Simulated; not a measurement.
Results of a calculation; reference values are marked as such.
All-electron atom: the darmstadtium ion Ds6+ in [Rn] 5f14 6d(3/2: 3, 5/2: 0) 7s1 (not the ground configuration).

Code: a radial shooting solver on a logarithmic mesh with Libxc functionals. Model: Dirac Kohn-Sham, relativistic LDA (MacDonald-Vosko exchange, VWN5 correlation), spin-unpolarised, spherical densities, finite nucleus; Fermi nuclear charge, rms radius 6.05 fm (estimated from 0.836 A^(1/3) + 0.57 fm).

Energy parts (eV):
total: -1221622.47
kinetic: 1697478.82
electron-nucleus: -3336292.22
Hartree: 431160.89
exchange-correlation: -13969.96

Orbitals (lengths in bohr, moments of r in powers of bohr):
1s1/2: occ. 2; eigenvalue (eV) -180635.4; <1/r> 176.2; small-component weight 1.95e-01
2s1/2: occ. 2; eigenvalue (eV) -36444.42; <1/r> 46.86; small-component weight 4.79e-02
2p1/2: occ. 2; eigenvalue (eV) -35478.88; <1/r> 47.30; small-component weight 4.84e-02
2p3/2: occ. 4; eigenvalue (eV) -25886.63; <1/r> 28.03; small-component weight 3.71e-02
3s1/2: occ. 2; eigenvalue (eV) -9774.342; <1/r> 16.53; small-component weight 1.68e-02
3p1/2: occ. 2; eigenvalue (eV) -9306.777; <1/r> 16.55; small-component weight 1.69e-02
3p3/2: occ. 4; eigenvalue (eV) -6993.655; <1/r> 11.40; small-component weight 1.35e-02
3d3/2: occ. 4; eigenvalue (eV) -6264.166; <1/r> 11.31; small-component weight 1.34e-02
3d5/2: occ. 6; eigenvalue (eV) -5856.074; <1/r> 10.51; small-component weight 1.27e-02
4s1/2: occ. 2; eigenvalue (eV) -2812.618; <1/r> 7.053; small-component weight 6.52e-03
4p1/2: occ. 2; eigenvalue (eV) -2585.244; <1/r> 6.973; small-component weight 6.45e-03
4p3/2: occ. 4; eigenvalue (eV) -1930.423; <1/r> 5.213; small-component weight 5.14e-03
4d3/2: occ. 4; eigenvalue (eV) -1576.283; <1/r> 5.052; small-component weight 4.92e-03
4d5/2: occ. 6; eigenvalue (eV) -1467.570; <1/r> 4.765; small-component weight 4.65e-03
4f5/2: occ. 6; eigenvalue (eV) -999.4499; <1/r> 4.553; small-component weight 4.31e-03
4f7/2: occ. 8; eigenvalue (eV) -967.5614; <1/r> 4.446; small-component weight 4.19e-03
5s1/2: occ. 2; eigenvalue (eV) -769.4731; <1/r> 3.259; small-component weight 2.45e-03
5p1/2: occ. 2; eigenvalue (eV) -668.8138; <1/r> 3.156; small-component weight 2.34e-03
5p3/2: occ. 4; eigenvalue (eV) -483.2249; <1/r> 2.469; small-component weight 1.81e-03
5d3/2: occ. 4; eigenvalue (eV) -336.5351; <1/r> 2.266; small-component weight 1.58e-03
5d5/2: occ. 6; eigenvalue (eV) -309.7699; <1/r> 2.146; small-component weight 1.47e-03
5f5/2: occ. 6; eigenvalue (eV) -137.7010; <1/r> 1.762; small-component weight 1.04e-03
5f7/2: occ. 8; eigenvalue (eV) -132.2766; <1/r> 1.716; small-component weight 9.94e-04
6s1/2: occ. 2; eigenvalue (eV) -195.1260; <1/r> 1.435; small-component weight 7.05e-04
6p1/2: occ. 2; eigenvalue (eV) -159.6595; <1/r> 1.328; small-component weight 6.18e-04
6p3/2: occ. 4; eigenvalue (eV) -121.4773; <1/r> 1.051; small-component weight 4.37e-04
6d3/2: occ. 3; eigenvalue (eV) -78.9208; <1/r> 0.8498; small-component weight 2.93e-04
6d5/2: occ. 0; eigenvalue (eV) -75.0737; <1/r> 0.8082; small-component weight 2.69e-04
7s1/2: occ. 1; eigenvalue (eV) -69.8057; <1/r> 0.6462; small-component weight 1.85e-04

The highest occupied level is 7s1/2 at -69.806 eV. The configuration is held as typed, so some empty levels lie below it. The electron density at the nucleus is 2.852e+07 e/bohr^3. Summed over all electrons, <r^2> = 42.43 bohr^2, which gives a Langevin (diamagnetic) susceptibility term of -33.6 x 10^-6 cm^3/mol. The density falls to 0.001 e/bohr^3 at r = 3.24 bohr.

Time and hardware: the calculation behind this took 0.16 s of wall time on one thread (processor not recorded).
